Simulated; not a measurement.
Reactions of CH7BOSSi (`CS[SiH2]BO`).

Computed with an electronic-structure code on PBE0-D4/def2-TZVP structures; ΔE is electronic, products minus reactants. CCSD(T)/CBS is the MP2 limit (def2-TZVPP, def2-QZVPP) plus CCSD(T) − MP2 in def2-TZVPP, frozen cores. This one scheme is used for every species, atoms too. Functionals use def2-TZVPP. Open shells (•) are unrestricted, without spin–orbit coupling. Spin–orbit coupling would lower the free atoms: a little for B, C, O, S, Si. One conformer a species, not always the lowest.

```csv
reaction,ωB97M-V (kcal/mol),r2SCAN-D4 (kcal/mol),CCSD/CBS(def2) (kcal/mol),HF/CBS(def2) (kcal/mol),CCSD(T)/CBS(def2) (kcal/mol)
`CS[SiH2]BO` → `O[SiH2]CBS`,-21.2,-20.8,-21.0,-21.6,-20.7
`CS[SiH2]BO` → `BO[SiH2]SC`,-28.1,-26.4,-28.6,-34.0,-27.9
`CS[SiH2]BO` + `C=NCS` → `OB/C=N/CS` + `CS[SiH3]`,-9.7,-9.0,-9.4,-12.0,-9.1
`CS[SiH2]BO` + `S[SiH2]S` → `CS[SiH2][SiH2]S` + `OBS`,-10.9,-12.8,-10.4,-7.3,-11.2
`CS[SiH2]BO` → B• + C• + 7 H• + O• + S• + Si•,1018.8,1019.2,1000.0,754.5,1013.8
`CS[SiH2]BO` + `BC` → `BC[SiH2]BO` + CH₃SH,9.0,9.5,9.8,12.0,9.6
`CS[SiH2]BO` + CH₄ → `C[SiH2]BO` + CH₃SH,15.0,16.4,14.9,13.2,15.6
`CS[SiH2]BO` + `N#CO` → `N#COBO` + `CS[SiH3]`,-37.0,-36.4,-37.1,-43.1,-36.3
`CS[SiH2]BO` + H₂ → `CS[SiH3]` + `BO`,-11.1,-8.9,-11.7,-18.5,-10.3
`CS[SiH2]BO` + `BC[SiH2]O` → `BC[SiH2]BO` + `CS[SiH2]O`,-3.3,-3.7,-2.5,-0.5,-2.9
```

Largest T1 diagnostic: 0.015, for `N#COBO`.

Wall-clock times of runs on species here (2 to 13 atoms): PBE0-D4/def2-TZVPP single point (20 runs), 0.05 to 10 s each; CCSD(T)/def2-TZVPP single point (20 runs), 0.1 s to 15 min each. They ran on 2 to 4 threads of various AMD EPYC, Arm Neoverse and Intel Xeon processors (where recorded). Some hosts were shared, and the program was a development build.
